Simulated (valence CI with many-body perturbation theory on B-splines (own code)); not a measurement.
Forbidden lines of Lr XCVII

Method: configuration interaction combined with many-body perturbation theory (CI+MBPT): five valence electrons over a frozen Dirac-Fock core [He], radial functions for each j: 11 s, 11 p, 10 d, 8 f, 5 g, 2 h, with the one-electron correlation potential Σ1 (screened to all orders), the two-electron term Σ2, the three-electron term Σ3, Breit, model QED; selected single and double excitations, second order for the rest, scaled by the run's own slope (own B-spline code, finite nucleus).

No measured spectrum was set against this ion. As an estimate, large intervals hold to a few tenths of a per cent, small ones and those within an open d or f shell to about a per cent. Among the levels kept, up to 7000 cm⁻¹ of a level comes from second order outside the variational space, and about a tenth of that is noise between levels of different J, which matters for small intervals.

Lines 1 to 50 of 101 in falling wavelength, among levels below 31026 eV, chosen from the decays that carry over 1 % of a level's rate. Wavelengths and rates use the calculated energies. Electric multipoles are in the length gauge, E1 and E2 with the static RPA response of the core. S is in atomic units (e²a₀⁴ for E2 and M2, e²a₀⁶ for E3), for M1 in squared Bohr magnetons. Weak lines are less certain than strong ones. Lines between different terms over intervals too small for the method are left out, as are lines whose strength nearly cancels. The highest levels of a list are the least certain.

Levels are named by their leading jj configuration (3d3/2^4 stands for four electrons in 3d with j = 3/2), which in mixed levels can hold well under half, so a name can repeat and another be missing. Letters in brackets count levels of one name in rising energy.

```
λ vac (Å)                               Upper                               Lower  Type   A (s⁻¹)  S (a.u.)
    4.363      (2s 2p1/2^2 2p3/2 3d5/2) J=9/2         (2s 2p1/2^2 2p3/2 3s) J=5/2    E2  2.38e+10  3.37e-04
    2.756        (2s^2 2p1/2^2 6h11/2) J=11/2          (2s^2 2p1/2^2 4f7/2) J=7/2    E2  2.46e+12  4.19e-03
    2.709          (2s^2 2p1/2^2 6h9/2) J=9/2          (2s^2 2p1/2^2 4f5/2) J=5/2    E2  2.38e+12  3.10e-03
    1.764          (2s^2 2p1/2 2p3/2^2) J=3/2          (2s^2 2p1/2^2 2p3/2) J=3/2    M1  2.83e+12  2.30e+00
    1.760          (2s^2 2p1/2 2p3/2^2) J=5/2          (2s^2 2p1/2^2 2p3/2) J=3/2    M1  4.67e+11  5.66e-01
    1.760          (2s^2 2p1/2 2p3/2^2) J=5/2          (2s^2 2p1/2^2 2p3/2) J=3/2    E2  7.89e+10  7.13e-06
    1.757  (2s^2 2p1/2 2p3/2 3p3/2) J=5/2 [a]          (2s^2 2p1/2^2 3p3/2) J=3/2    M1  1.78e+12  2.15e+00
    1.756  (2s^2 2p1/2 2p3/2 3p3/2) J=1/2 [a]          (2s^2 2p1/2^2 3p3/2) J=3/2    M1  1.34e+12  5.39e-01
    1.755  (2s^2 2p1/2 2p3/2 3d5/2) J=7/2 [a]          (2s^2 2p1/2^2 3d5/2) J=5/2    M1  1.66e+12  2.66e+00
    1.755  (2s^2 2p1/2 2p3/2 3p3/2) J=3/2 [a]          (2s^2 2p1/2^2 3p3/2) J=3/2    M1  7.59e+11  6.08e-01
    1.755      (2s^2 2p1/2 2p3/2 3p1/2) J=1/2          (2s^2 2p1/2^2 3p1/2) J=1/2    M1  1.91e+12  7.66e-01
    1.754                (2s^2 2p3/2^3) J=3/2          (2s^2 2p1/2 2p3/2^2) J=1/2    M1  7.12e+11  5.70e-01
    1.754  (2s^2 2p1/2 2p3/2 3p1/2) J=3/2 [a]          (2s^2 2p1/2^2 3p1/2) J=1/2    M1  1.32e+12  1.06e+00
    1.753      (2s^2 2p1/2 2p3/2 3d5/2) J=9/2          (2s^2 2p1/2^2 3d5/2) J=5/2    E2  4.33e+10  6.40e-06
    1.745          (2s^2 2p3/2^2 3p1/2) J=3/2  (2s^2 2p1/2 2p3/2 3p1/2) J=3/2 [b]    M1  1.51e+12  1.19e+00
    1.744  (2s^2 2p1/2 2p3/2 3p3/2) J=3/2 [b]          (2s^2 2p1/2^2 3p3/2) J=3/2    M1  1.16e+12  9.16e-01
    1.736          (2s^2 2p1/2 2p3/2^2) J=1/2          (2s^2 2p1/2^2 2p3/2) J=3/2    M1  1.46e+12  5.66e-01
    1.736          (2s^2 2p1/2 2p3/2^2) J=1/2          (2s^2 2p1/2^2 2p3/2) J=3/2    E2  6.04e+10  1.70e-06
    1.731                (2s^2 2p3/2^3) J=3/2          (2s^2 2p1/2 2p3/2^2) J=5/2    M1  7.42e+11  5.70e-01
    1.731                (2s^2 2p3/2^3) J=3/2          (2s^2 2p1/2 2p3/2^2) J=5/2    E2  1.29e+11  7.13e-06
    1.729  (2s^2 2p1/2 2p3/2 3p1/2) J=3/2 [b]          (2s^2 2p1/2^2 3p1/2) J=1/2    M1  6.01e+11  4.61e-01
    1.727                (2s^2 2p3/2^3) J=3/2          (2s^2 2p1/2 2p3/2^2) J=3/2    M1  2.94e+12  2.24e+00
    1.723          (2s^2 2p3/2^2 3p1/2) J=5/2      (2s^2 2p1/2 2p3/2 3p1/2) J=5/2    M1  1.38e+12  1.57e+00
    1.721          (2s^2 2p3/2^2 3p1/2) J=5/2  (2s^2 2p1/2 2p3/2 3p1/2) J=3/2 [a]    M1  1.39e+12  1.58e+00
    1.720          (2s^2 2p3/2^2 3p1/2) J=3/2      (2s^2 2p1/2 2p3/2 3p1/2) J=1/2    M1  1.22e+12  9.21e-01
    1.329          (2s^2 2p1/2^2 5g9/2) J=9/2          (2s^2 2p1/2^2 3d5/2) J=5/2    E2  9.19e+12  3.40e-04
    1.269          (2s^2 2p1/2^2 5g7/2) J=7/2          (2s^2 2p1/2^2 3d3/2) J=3/2    E2  8.64e+12  2.03e-04
    1.137          (2s^2 2p1/2^2 6g9/2) J=9/2          (2s^2 2p1/2^2 3d5/2) J=5/2    E2  6.76e+12  1.15e-04
    1.093          (2s^2 2p1/2^2 6g7/2) J=7/2          (2s^2 2p1/2^2 3d3/2) J=3/2    E2  6.42e+12  7.15e-05
   0.7440      (2s^2 2p1/2 2p3/2 3p1/2) J=1/2          (2s^2 2p1/2 2p3/2^2) J=1/2    M1  6.71e+11  2.05e-02
   0.7438  (2s^2 2p1/2 2p3/2 3p1/2) J=3/2 [a]          (2s^2 2p1/2 2p3/2^2) J=1/2    E2  1.62e+12  1.32e-06
   0.7438  (2s^2 2p1/2 2p3/2 3p1/2) J=3/2 [a]          (2s^2 2p1/2 2p3/2^2) J=1/2    M1  3.75e+11  2.29e-02
   0.7435      (2s^2 2p1/2 2p3/2 3p1/2) J=5/2          (2s^2 2p1/2 2p3/2^2) J=1/2    E2  3.65e+12  4.45e-06
   0.7406          (2s^2 2p1/2^2 3p1/2) J=1/2          (2s^2 2p1/2^2 2p3/2) J=3/2    E2  1.87e+13  7.44e-06
   0.7406          (2s^2 2p1/2^2 3p1/2) J=1/2          (2s^2 2p1/2^2 2p3/2) J=3/2    M1  2.02e+12  6.09e-02
   0.7397      (2s^2 2p1/2 2p3/2 3p1/2) J=1/2          (2s^2 2p1/2 2p3/2^2) J=5/2    E2  3.79e+12  1.50e-06
   0.7395  (2s^2 2p1/2 2p3/2 3p1/2) J=3/2 [a]          (2s^2 2p1/2 2p3/2^2) J=5/2    M1  1.30e+12  7.79e-02
   0.7395  (2s^2 2p1/2 2p3/2 3p1/2) J=3/2 [a]          (2s^2 2p1/2 2p3/2^2) J=5/2    E2  3.57e+11  2.82e-07
   0.7394  (2s^2 2p1/2 2p3/2 3p1/2) J=3/2 [b]          (2s^2 2p1/2 2p3/2^2) J=1/2    E2  2.04e+12  1.61e-06
   0.7392      (2s^2 2p1/2 2p3/2 3p1/2) J=5/2          (2s^2 2p1/2 2p3/2^2) J=5/2    E2  1.05e+13  1.25e-05
   0.7392      (2s^2 2p1/2 2p3/2 3p1/2) J=5/2          (2s^2 2p1/2 2p3/2^2) J=5/2    M1  9.60e+11  8.63e-02
   0.7390      (2s^2 2p1/2 2p3/2 3p1/2) J=1/2          (2s^2 2p1/2 2p3/2^2) J=3/2    E2  5.70e+12  2.24e-06
   0.7390      (2s^2 2p1/2 2p3/2 3p1/2) J=1/2          (2s^2 2p1/2 2p3/2^2) J=3/2    M1  1.72e+12  5.14e-02
   0.7388  (2s^2 2p1/2 2p3/2 3p1/2) J=3/2 [a]          (2s^2 2p1/2 2p3/2^2) J=3/2    E2  1.08e+13  8.47e-06
   0.7385      (2s^2 2p1/2 2p3/2 3p1/2) J=5/2          (2s^2 2p1/2 2p3/2^2) J=3/2    E2  2.64e+12  3.11e-06
   0.7378          (2s^2 2p3/2^2 3p1/2) J=5/2                (2s^2 2p3/2^3) J=3/2    E2  1.31e+13  1.53e-05
   0.7378          (2s^2 2p3/2^2 3p1/2) J=3/2                (2s^2 2p3/2^3) J=3/2    E2  3.76e+12  2.93e-06
   0.7378          (2s^2 2p3/2^2 3p1/2) J=3/2                (2s^2 2p3/2^3) J=3/2    M1  2.03e+12  1.21e-01
   0.7351  (2s^2 2p1/2 2p3/2 3p1/2) J=3/2 [b]          (2s^2 2p1/2 2p3/2^2) J=5/2    E2  1.02e+13  7.86e-06
   0.7351  (2s^2 2p1/2 2p3/2 3p1/2) J=3/2 [b]          (2s^2 2p1/2 2p3/2^2) J=5/2    M1  3.36e+11  1.98e-02
```

Time and hardware: the calculation behind this needed 1.9 min (wall time) on one thread of Arm Neoverse V1. The host was shared, so the time is rough.
